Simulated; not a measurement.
Cf, configuration [Rn] 5f10 7s1 7d1 (not the ground configuration). Calculated with a radial shooting solver on a logarithmic mesh with Libxc functionals: scalar-relativistic Kohn-Sham, PBE, spin-polarised, spherical densities, point nucleus; open shells are filled with parallel spins first (spin-orbit coupling, left out, can overturn this in heavy ions).

X-ray form factor f0, the Fourier transform of the density (f0(0) = 98):

sin(theta)/lambda (1/angstrom),f0 (electrons)
0.05,95.743
0.1,92.580
0.15,88.248
0.2,83.466
0.25,78.635
0.3,73.998
0.4,65.777
0.5,59.042
0.6,53.489
0.8,44.787
1,38.267
1.25,32.025
1.5,27.000
2,19.537

The run behind this needed 0.49 s (wall time) on one thread (processor not recorded).
